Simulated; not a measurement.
Sg, configuration [Rn] 5f14 6d4 7s2 (the NIST ground configuration).

Calculated with a radial shooting solver on a logarithmic mesh with Libxc functionals: scalar-relativistic Kohn-Sham, RPBE, spin-unpolarised, spherical densities, point nucleus.

Energy parts (eV):
total: -1103023.81
kinetic: 1412641.30
electron-nucleus: -2898337.30
Hartree: 399445.45
exchange-correlation: -16773.26

Orbitals (lengths in bohr, moments of r in powers of bohr; <r^-3> diverges for s and p1/2; r(max) is where P^2 peaks):
orbital	occ.	eigenvalue (eV)	r(max)	<r^-3>
1s	2	-166540.1	0.006024	-
2s	2	-33013.26	0.03795	-
2p	6	-25597.17	0.03433	89420
3s	2	-8699.378	0.1090	-
3p	6	-6706.401	0.1161	22980
3d	10	-5378.505	0.09578	2178
4s	2	-2400.064	0.2417	-
4p	6	-1754.963	0.2667	6500
4d	10	-1248.848	0.2692	576.0
4f	14	-757.4571	0.2283	134.5
5s	2	-582.0317	0.4863	-
5p	6	-371.8668	0.5517	1764
5d	10	-193.1616	0.6105	134.4
5f	14	-29.6386	0.7033	19.73
6s	2	-91.1960	0.9950	-
6p	6	-40.2334	1.218	292.9
6d	4	-3.5977	1.738	8.788
7s	2	-6.8360	2.525	-

The highest occupied level is 6d at -3.598 eV. For comparison, the ionisation energy in NIST's Atomic Spectra Database is 7.8 eV (semi-empirical). In exact Kohn-Sham theory the highest level is minus the ionisation energy, but local and semilocal functionals leave it too shallow, through self-interaction and a potential that decays too fast; potentials with the right tail come closer. The density falls to 0.001 e/bohr^3 at r = 4.81 bohr. Summed over all electrons, <r^2> = 86.23 bohr^2, which gives a Langevin (diamagnetic) susceptibility term of -68.3 x 10^-6 cm^3/mol.

Beside tabulated values, note that spin-unpolarised runs miss the spin-polarisation part of the exchange energy of open shells, and scalar-relativistic runs lack spin-orbit coupling.

The calculation behind this took 0.29 s on one thread (processor not recorded).
